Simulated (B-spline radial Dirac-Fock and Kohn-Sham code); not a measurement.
**At⁷⁵⁺: scattering cross sections and density moments**

System: astatine as At⁷⁵⁺, [He] 2s2 2p6.

These are calculated numbers from an atomic code on a B-spline grid; the model is Dirac-Fock orbitals of the configuration average with a finite nucleus.

| Quantity | Value |
| --- | --- |
| Sum of ⟨r⟩ | 0.4981 bohr |
| Sum of ⟨r²⟩ | 0.03406 bohr² |
| Sum of ⟨1/r⟩ | 407.10 per bohr |
| Langevin diamagnetic susceptibility | -0.0270 × 10⁻⁶ cm³/mol |
| Lamb shielding (α²/3)Σ⟨1/r⟩ | 7226 ppm |

Coherent scattering is the Thomson cross section weighted by f₀², without anomalous dispersion; incoherent scattering is Klein-Nishina weighted by S. The Lamb formula is the non-relativistic shielding expression. Electron correlation is left out. A dash stands where the photon energy is too low for the impulse approximation behind that column.

| hν (keV) | coherent (b) | incoherent (b) | incoherent per electron (b) |
| --- | --- | --- | --- |
| 2 | 66.48 | – | – |
| 5 | 66.25 | – | – |
| 10 | 65.45 | – | – |
| 50 | 46.52 | – | – |
| 100 | 23.73 | – | – |
| 200 | 8.723 | 2.688 | 0.269 |
| 500 | 1.887 | 2.508 | 0.251 |
| 1000 | 0.5205 | 1.989 | 0.199 |

Incoherent scattering overtakes coherent scattering between 200 and 500 keV.
